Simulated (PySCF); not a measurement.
PySCF input (BP86/def2-SVP):

```python
from pyscf import gto, dft

mol = gto.M(
    atom='''
    Zn   -0.00000000   -0.00000000   -1.70988700
    Zn    0.00000000    0.00000000    1.70988700
    ''',
    basis='def2-svp',
    charge=0,
    spin=0,
    verbose=4,
)

mf = dft.RKS(mol, xc='bp86')
mf.grids.level = 3
mf.conv_tol = 1e-9
mf.max_cycle = 100
mf.max_memory = 1500
mf.kernel()
if not mf.converged:
    mf = mf.newton()
    mf.kernel(mf.make_rdm1())
mf.dip_moment()
```

Output:

```
PySCF version 2.14.0

[INPUT] verbose = 4
[INPUT] num. atoms = 2
[INPUT] num. electrons = 60
[INPUT] charge = 0
[INPUT] spin (= nelec alpha-beta = 2S) = 0
[INPUT] symmetry False subgroup None
[INPUT] Mole.unit = angstrom
[INPUT] Symbol           X                Y                Z      unit          X                Y                Z       unit  Magmom
[INPUT]  1 Zn     0.000000000000   0.000000000000  -1.709887000000 AA    0.000000000000   0.000000000000  -3.231218133954 Bohr   0.0
[INPUT]  2 Zn     0.000000000000   0.000000000000   1.709887000000 AA    0.000000000000   0.000000000000   3.231218133954 Bohr   0.0

nuclear repulsion = 139.266363750353
number of shells = 22
number of NR pGTOs = 146
number of NR cGTOs = 62
basis = def2-svp
ecp = {}

******** <class 'pyscf.dft.rks.RKS'> ********
method = RKS
initial guess = minao
damping factor = 0
level_shift factor = 0
DIIS = <class 'pyscf.scf.diis.CDIIS'>
diis_start_cycle = 1
diis_space = 8
diis_damp = 0
SCF conv_tol = 1e-09
SCF conv_tol_grad = None
SCF max_cycles = 100
direct_scf = True
direct_scf_tol = 1e-13
XC library pyscf.dft.libxc version 7.1.2
    S. Lehtola, C. Steigemann, M. J. T. Oliveira, and M. A. L. Marques,  SoftwareX 7, 1–5 (2018)
XC functionals = bp86
    A. D. Becke,  Phys. Rev. A 38, 3098 (1988)
    J. P. Perdew,  Phys. Rev. B 33, 8822 (1986)
    J. P. Perdew,  Phys. Rev. B 34, 7406–7406 (1986)
radial grids:
    Treutler-Ahlrichs [JCP 102, 346 (1995); DOI:10.1063/1.469408] (M4) radial grids

becke partition: Becke, JCP 88, 2547 (1988); DOI:10.1063/1.454033
pruning grids: <function nwchem_prune>
grids dens level: 3
symmetrized grids: False
atomic radii adjust function: <function treutler_atomic_radii_adjust>
small_rho_cutoff = 0
Set gradient conv threshold to 3.16228e-05
Initial guess from minao.
tot grids = 41280
init E= -3557.92254120402
  HOMO = -0.195541492591878  LUMO = -0.0323438133227629  gap/eV = 4.44084
cycle= 1 E= -3558.76008590194  delta_E= -0.838  |g|= 0.278  |ddm|= 0.573
  HOMO = -0.196080633631155  LUMO = -0.0299498600198689  gap/eV = 4.52065
cycle= 2 E= -3558.74713129836  delta_E= 0.013  |g|= 0.428  |ddm|= 0.335
  HOMO = -0.188964710306949  LUMO = -0.0245382064843795  gap/eV = 4.47427
cycle= 3 E= -3558.76888091683  delta_E= -0.0217  |g|= 0.00543  |ddm|= 0.24
  HOMO = -0.189624118101837  LUMO = -0.0252864099889276  gap/eV = 4.47186
cycle= 4 E= -3558.76888606656  delta_E= -5.15e-06  |g|= 0.00205  |ddm|= 0.00943
  HOMO = -0.189817507344222  LUMO = -0.0254529372092742  gap/eV = 4.47259
cycle= 5 E= -3558.76888678123  delta_E= -7.15e-07  |g|= 0.000256  |ddm|= 0.00193
  HOMO = -0.189815624486617  LUMO = -0.0254452169764692  gap/eV = 4.47275
cycle= 6 E= -3558.76888679867  delta_E= -1.74e-08  |g|= 1.9e-05  |ddm|= 0.000354
  HOMO = -0.189814379815041  LUMO = -0.0254439816455259  gap/eV = 4.47275
cycle= 7 E= -3558.76888679873  delta_E= -5.87e-11  |g|= 4.71e-07  |ddm|= 1.01e-05
  HOMO = -0.189814415416842  LUMO = -0.025444019498928  gap/eV = 4.47275
Extra cycle  E= -3558.76888679872  delta_E= 1.09e-11  |g|= 7.58e-07  |ddm|= 9.49e-07
converged SCF energy = -3558.76888679872
Dipole moment(X, Y, Z, Debye):  0.00000,  0.00000,  0.00000
```

The geometry given is a B3LYP-D3(BJ)/def2-TZVP minimum.
